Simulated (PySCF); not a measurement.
## Level dependence for Difluoroiodomethane (SMILES FC(F)I)

Geometry:
| atom | x (Å) | y (Å) | z (Å) |
| --- | --- | --- | --- |
| F1 | 0.889 | 1.059 | 0.011 |
| C2 | 0.158 | -0.040 | -0.123 |
| F3 | 0.786 | -1.054 | 0.455 |
| I4 | -1.781 | 0.252 | 0.817 |
| H5 | -0.028 | -0.254 | -1.187 |

Two-component X2C with spin–orbit coupling, PySCF, PBE0-D3(BJ)/def2-SVP geometry. At PBE/pcSseg-1 (x2c-TZVPall-2c with free s on I), spin–orbit X2C: σ(I, atom 4), ppm = 4240; σ(C2), ppm = 86.2; Vzz(I, atom 4), au = 11.437.

Q: How do these values move with PBE0/pcJ-1 (dyall-v2z on I), spin–orbit X2C; PBE0/pcJ-2 (dyall-v3z on I), spin–orbit X2C; B3LYP/pcJ-1 (dyall-v2z on I), spin–orbit X2C; BHandHLYP/pcJ-1 (dyall-v2z on I), spin–orbit X2C; KT2/pcJ-1 (dyall-v2z on I), spin–orbit X2C; PBE/pcJ-1 (dyall-v2z on I), spin–orbit X2C?

A: 
```tsv
level	σ(I, atom 4), ppm	σ(C2), ppm	Vzz(I, atom 4), au	basis functions
PBE0/pcJ-1 (dyall-v2z on I), spin–orbit X2C	4434	101.1	11.892	212
PBE0/pcJ-2 (dyall-v3z on I), spin–orbit X2C	4417	97.7	11.818	350
B3LYP/pcJ-1 (dyall-v2z on I), spin–orbit X2C	4267	97.0	12.080	212
BHandHLYP/pcJ-1 (dyall-v2z on I), spin–orbit X2C	4486	114.2	12.515	212
KT2/pcJ-1 (dyall-v2z on I), spin–orbit X2C	4372	98.7	11.057	212
PBE/pcJ-1 (dyall-v2z on I), spin–orbit X2C	4253	88.5	11.442	212
```

σ(I, atom 4), ppm: from 4240 (PBE/pcSseg-1 (x2c-TZVPall-2c with free s on I), spin–orbit X2C) to 4486 (BHandHLYP/pcJ-1 (dyall-v2z on I), spin–orbit X2C). σ(C2), ppm: from 86.2 (PBE/pcSseg-1 (x2c-TZVPall-2c with free s on I), spin–orbit X2C) to 114.2 (BHandHLYP/pcJ-1 (dyall-v2z on I), spin–orbit X2C). Vzz(I, atom 4), au: from 11.057 (KT2/pcJ-1 (dyall-v2z on I), spin–orbit X2C) to 12.515 (BHandHLYP/pcJ-1 (dyall-v2z on I), spin–orbit X2C).

Timing: 7 timed runs behind this (inputs of 5 atoms) took 28 s to 3.9 min of wall time each (median 92 s), on one thread of Arm Neoverse N1 or Arm Neoverse V1. Among them: KT2/pcJ-1 I:dyall-v2z NMR shielding, 28 s; PBE/pcJ-1 I:dyall-v2z NMR shielding, 32 s; B3LYP/pcJ-1 I:dyall-v2z NMR shielding, 92 s; BHandHLYP/pcJ-1 I:dyall-v2z NMR shielding, 1.8 min; PBE0/pcJ-1 I:dyall-v2z NMR shielding, 1.9 min; PBE0/pcJ-2 I:dyall-v3z NMR shielding, 3.9 min. This isn't a like-for-like benchmark. The hosts were shared, so the times are rough.
